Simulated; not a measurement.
`CCBB[SiH3]` + `CCSS` → `CCSSCC` + `BB[SiH3]`  (substitution at a C–B bond)

Program: an electronic-structure code. Geometries: PBE0-D4/def2-TZVP. ΔE: electronic, gas phase. CBS: MP2 limit from def2 TZ/QZ plus the TZ coupled-cluster correction, frozen cores. Functionals use def2-TZVPP. One conformer a species, not always the lowest.

```json
{"level": "PBE0-D4", "ΔE (eV)": "0.29"}
{"level": "ωB97X-V", "ΔE (eV)": "0.28"}
```

(1) What does CCSD(T)/CBS give? (Estimate.)

Largest T1 diagnostic among the species: 0.015.

## Answers

(1) The program gave: +0.27 eV. The listed levels differ from it by 0.02, 0.01 eV.

In def2-TZVPP, CCSD(T) changes the Hartree–Fock value by −0.06 eV (the triples alone add −0.03 eV) and MP2 changes it by −0.11 eV. The D4 term adds −0.07 eV with B3LYP and −0.04 eV with PBE0; it sums over pairs of atoms, weighted by their polarisabilities, and B3LYP, whose exchange is more repulsive, gets the larger term.

B3LYP here is the variant with VWN-RPA as its local correlation; programs differ in this.

CCSD(T)/CBS has its own doubt, a few kJ/mol and more with outer-core shells, so smaller differences from it don't rank the levels.

Wall-clock times of runs on species here: PBE0-D4/def2-TZVP vibrational analysis (3 runs), 47 s to 3.1 min each. They ran on 2 threads of various AMD EPYC, Arm Neoverse and Intel Xeon processors, plus one NVIDIA H100 GPU for one of the runs. Shared hosts and GPUs; development build.
